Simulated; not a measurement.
Valence configurations of neutral astatine. All-electron calculation, Dirac Kohn-Sham, PBEsol, spin-unpolarised, spherical densities, finite nucleus; open shells are shared between the two j in proportion to 2j + 1; Fermi nuclear charge, rms radius 5.5391 fm. Program: a radial shooting solver on a logarithmic mesh with Libxc functionals. Energies are relative to [Hg] 6p5; eigenvalues in eV.

valence,E (eV),e(4f5/2),e(4f7/2),e(5d3/2),e(5d5/2),e(6p1/2)
[Hg] 6p5,0.000,-197.28,-190.79,-41.692,-37.771,-8.899
[Xe] 4f14 5d9.5 6s2 6p5.5,16.662,-200.53,-194.03,-44.017,-40.022,-9.530
[Xe] 4f14 5d9 6s2 6p6,34.212,-203.79,-197.29,-46.330,-42.260,-10.154
[Xe] 4f13 5d10 6s2 6p6,196.80,-218.80,-212.13,-48.524,-44.250,-10.248
[Xe] 4f14 5d10 6s1 6p6,12.517,-198.95,-192.45,-43.205,-39.263,-9.619
[Xe] 4f14 5d10 6s1.5 6p5.5,6.220,-198.12,-191.63,-42.456,-38.525,-9.264

NIST lists [Hg] 6p5 as the ground configuration; this level of theory agrees among the configurations tried. The energies are those of spherical spin-averaged densities, not of single terms.

Time and hardware: 6 timed runs behind this needed 0.18 s of wall time each, on one thread (processor not recorded).
